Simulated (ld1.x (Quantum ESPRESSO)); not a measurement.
# An all-electron radial function and its pseudo partner (curium (Cm))

Columns: radius, all-electron u(r) and pseudo u(r) of the 5f shell (level -20.66 eV) of curium in the configuration [Rn] 5f7 6d1 7s0 7p0; PBE, scalar-relativistic, PAW scheme, ld1.x (Quantum ESPRESSO) 7.5.

```
r (bohr)  all-electron   pseudo
   0.233        0.4932  -0.0090
   0.465       -0.2482  -0.1137
   0.698       -0.8435  -0.3901
   0.930       -0.9748  -0.7040
   1.162       -0.8937  -0.8351
   1.395       -0.7530  -0.7527
   1.628       -0.6121  -0.6121
   1.860       -0.4900  -0.4900
   2.093       -0.3889  -0.3889
   2.325       -0.3079  -0.3079
   2.558       -0.2432  -0.2432
   2.790       -0.1922  -0.1922
   3.023       -0.1519  -0.1519
   3.255       -0.1201  -0.1201
   3.488       -0.0949  -0.0949
   3.720       -0.0750  -0.0750
   3.953       -0.0593  -0.0593
   4.185       -0.0468  -0.0468
   4.418       -0.0369  -0.0369
   4.650       -0.0291  -0.0291
   4.883       -0.0229  -0.0229
   5.115       -0.0180  -0.0180
   5.348       -0.0142  -0.0142
   5.580       -0.0111  -0.0111
   5.813       -0.0087  -0.0087
   6.045       -0.0068  -0.0068
```

**Question.** How many radial nodes do the two functions have?

**Answer.** The all-electron 5f function has n − l − 1 = 1; the pseudo-wave has 0, since the states of the same l below it are removed with the core.

**Question.** At about which radius was the pseudo-wave matched?

**Answer.** 1.60 bohr, where the columns begin to agree (steps of 0.23 bohr).

**Question.** Where does each function peak?

**Answer.** Outermost all-electron maximum near 0.93 bohr, pseudo maximum near 1.16 bohr (to the table’s step).

**Question.** Is the pseudo-wave norm-conserving?

**Answer.** No, it belongs to a PAW set: the norm inside the radius is not constrained, and the difference is carried by the augmentation charge.

Time and hardware: the run behind this took 1.4 s of wall time on one thread (processor not recorded).
